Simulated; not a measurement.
`OC(Cl)C[SiH3]` + H–F → `OC(Cl)CF` + SiH₄  (substitution at a C–Si bond)

Gas-phase electronic energies from the program, PBE0-D4/def2-TZVP geometries. CBS: MP2 limit from def2 TZ/QZ plus the TZ coupled-cluster correction, frozen cores. This one scheme is used for every species. Functionals use def2-TZVPP. One conformer a species, not always the lowest.

| level | ΔE (kJ/mol) |
| --- | --- |
| PBE-D4 | 74.3 |
| BLYP | 53.6 |

Problem. What does CCSD(T)/CBS give? (Best estimate.)

Solution. Computed: +85.6 kJ/mol. The listed levels differ from it by -11.3, -32.0 kJ/mol.

Largest T1 diagnostic among the species: 0.011.

Leaving LDA and LC-ωPBE aside and taking each functional with its dispersion term where it has one, the values, not all of them listed here, spread over 16.6 kJ/mol, from CAM-B3LYP-D4 to PBE-QIDH. LDA lies +6.2 kJ/mol from PBE without D4. From BLYP to BHLYP (50 % exact exchange), in def2-TZVPP and without D4, ΔE moves by +5.7 kJ/mol. At CCSD(T), def2-SVP lies −29.7 kJ/mol from the extrapolated value and def2-TZVPP −7.8 kJ/mol.

CCSD(T)/CBS has its own doubt, a few kJ/mol and more with outer-core shells, so smaller differences from it don't rank the levels.

Wall-clock times of runs on species here (2 to 12 atoms): PBE-D4/def2-TZVPP single point (4 runs), 0.2 to 3.2 s each; PBE0-D4/def2-TZVP vibrational analysis (4 runs), 1.2 s to 3.5 min each. They ran on 2 to 4 threads of Arm Neoverse V1 or Intel Xeon Platinum 8581C (where recorded). Some hosts were shared, and the program was a development build.
